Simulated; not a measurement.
Computed with an electronic-structure code on PBE0-D4/def2-TZVP structures; ΔE is electronic, products minus reactants. CBS: MP2 limit from def2 TZ/QZ plus the TZ coupled-cluster correction, frozen cores. DFT in def2-TZVPP. HSE06 is defined as in plane-wave codes. For Ga outer-core shells are correlated without core-valence functions, which leaves a few kJ/mol of doubt a bond. Scalar relativity is left out up to krypton. One conformer a species, not always the lowest. Close contacts that the SMILES don't draw, and that count in the energies: Ga···O 2.19 Å in `OP[SiH2][GaH2]`.

Reaction (cleavage of the Ga–Si bond): `OP[SiH2][GaH2]` + `CNC` → `C[N](C)[GaH2]` + `OP[SiH3]`

Is it downhill or uphill in electronic energy at CCSD(T)/CBS, and by how much? (Best estimate.)

Computed: Downhill: ΔE = -5.1 kJ/mol.

What do these levels give: HSE06-D4, B2PLYP, PBE, r2SCAN, SCS-MP2/def2-TZVPP, CCSD(T)/def2-TZVPP? (Estimate.)

Computed: HSE06-D4 8.6, B2PLYP -9.1, PBE 3.6, r2SCAN 0.3, SCS-MP2/def2-TZVPP -12.3, CCSD(T)/def2-TZVPP -3.3 kJ/mol.

Largest T1 diagnostic among the species: 0.015.

From BLYP to BHLYP (50 % exact exchange), in def2-TZVPP and without D4, ΔE moves by +7.5 kJ/mol. At CCSD(T), def2-SVP lies +10.1 kJ/mol from the extrapolated value and def2-TZVPP +1.8 kJ/mol. The D4 term adds +3.1 kJ/mol with B3LYP and +1.6 kJ/mol with PBE0; it sums over pairs of atoms, weighted by their polarisabilities, and B3LYP, whose exchange is more repulsive, gets the larger term.

B3LYP here is the variant with VWN-RPA as its local correlation; programs differ in this.

Wall-clock times of runs on species here (8 to 12 atoms): PBE0-D4/def2-TZVPP single point (4 runs), 1.8 to 5.5 s each on 2 to 4 threads; PBE0-D4/def2-TZVP vibrational analysis (4 runs), 37 s to 2.8 min each on 2 to 4 threads, plus one NVIDIA H100 GPU for one of the runs. They ran on various AMD EPYC, Arm Neoverse and Intel Xeon processors (where recorded). Some hosts and some GPUs were shared, and the program was a development build.
